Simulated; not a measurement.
All-electron atom: a nucleus of charge 99.9 with 99 electrons in [Rn] 5f11 7s2.

Method: scalar-relativistic Kohn-Sham, PBEsol, spin-polarised, spherical densities, finite nucleus; open shells are filled with parallel spins first (spin-orbit coupling, left out, can overturn this in heavy ions); Fermi nuclear charge, rms radius 5.85 fm (estimated from 0.836 A^(1/3) + 0.57 fm); computed with a radial shooting solver on a logarithmic mesh with Libxc functionals.

Energy parts (eV):
| part | energy |
|---|---|
| total | -941354.37 |
| kinetic | 1149401.33 |
| electron-nucleus | -2421317.43 |
| Hartree | 345282.83 |
| exchange-correlation | -14721.10 |

Orbitals (lengths in bohr, moments of r in powers of bohr; <r^-3> diverges for s and p1/2):
1s up: occ. 1; eigenvalue (eV) -142169.5; <r> 0.01202
1s down: occ. 1; eigenvalue (eV) -142169.5; <r> 0.01202
2s up: occ. 1; eigenvalue (eV) -27471.67; <r> 0.05041
2s down: occ. 1; eigenvalue (eV) -27471.65; <r> 0.05041
2p up: occ. 3; eigenvalue (eV) -22100.58; <r> 0.04818; <r^-3> 67990
2p down: occ. 3; eigenvalue (eV) -22100.56; <r> 0.04818; <r^-3> 67990
3s up: occ. 1; eigenvalue (eV) -7122.745; <r> 0.1304
3s down: occ. 1; eigenvalue (eV) -7122.311; <r> 0.1304
3p up: occ. 3; eigenvalue (eV) -5659.393; <r> 0.1366; <r^-3> 17040
3p down: occ. 3; eigenvalue (eV) -5658.932; <r> 0.1366; <r^-3> 17040
3d up: occ. 5; eigenvalue (eV) -4546.116; <r> 0.1248; <r^-3> 1743
3d down: occ. 5; eigenvalue (eV) -4545.747; <r> 0.1248; <r^-3> 1743
4s up: occ. 1; eigenvalue (eV) -1906.192; <r> 0.2799
4s down: occ. 1; eigenvalue (eV) -1905.901; <r> 0.2800
4p up: occ. 3; eigenvalue (eV) -1429.737; <r> 0.3053; <r^-3> 4680
4p down: occ. 3; eigenvalue (eV) -1429.485; <r> 0.3053; <r^-3> 4680
4d up: occ. 5; eigenvalue (eV) -1005.753; <r> 0.3154; <r^-3> 443.4
4d down: occ. 5; eigenvalue (eV) -1005.471; <r> 0.3154; <r^-3> 443.4
4f up: occ. 7; eigenvalue (eV) -576.6363; <r> 0.3052; <r^-3> 102.3
4f down: occ. 7; eigenvalue (eV) -576.2081; <r> 0.3052; <r^-3> 102.3
5s up: occ. 1; eigenvalue (eV) -447.0717; <r> 0.5679
5s down: occ. 1; eigenvalue (eV) -445.7712; <r> 0.5674
5p up: occ. 3; eigenvalue (eV) -294.1913; <r> 0.6443; <r^-3> 1210
5p down: occ. 3; eigenvalue (eV) -292.5647; <r> 0.6436; <r^-3> 1214
5d up: occ. 5; eigenvalue (eV) -149.0421; <r> 0.7437; <r^-3> 96.31
5d down: occ. 5; eigenvalue (eV) -147.1883; <r> 0.7431; <r^-3> 96.65
5f up: occ. 7; eigenvalue (eV) -17.1539; <r> 1.073; <r^-3> 11.87
5f down: occ. 4; eigenvalue (eV) -15.3997; <r> 1.087; <r^-3> 11.72
6s up: occ. 1; eigenvalue (eV) -71.3905; <r> 1.242
6s down: occ. 1; eigenvalue (eV) -69.8213; <r> 1.247
6p up: occ. 3; eigenvalue (eV) -35.4715; <r> 1.567; <r^-3> 187.4
6p down: occ. 3; eigenvalue (eV) -34.3901; <r> 1.581; <r^-3> 182.4
7s up: occ. 1; eigenvalue (eV) -10.3825; <r> 3.317
7s down: occ. 1; eigenvalue (eV) -10.2259; <r> 3.351

The highest occupied level is 7s down at -10.226 eV. Spin moment in Bohr magnetons: 3. Summed over all electrons, <r^2> = 74.42 bohr^2, which gives a Langevin (diamagnetic) susceptibility term of -58.9 x 10^-6 cm^3/mol. The density falls to 0.001 e/bohr^3 at r = 4.69 bohr.

Cost: the calculation behind this needed 0.39 s of wall time on one thread (processor not recorded).
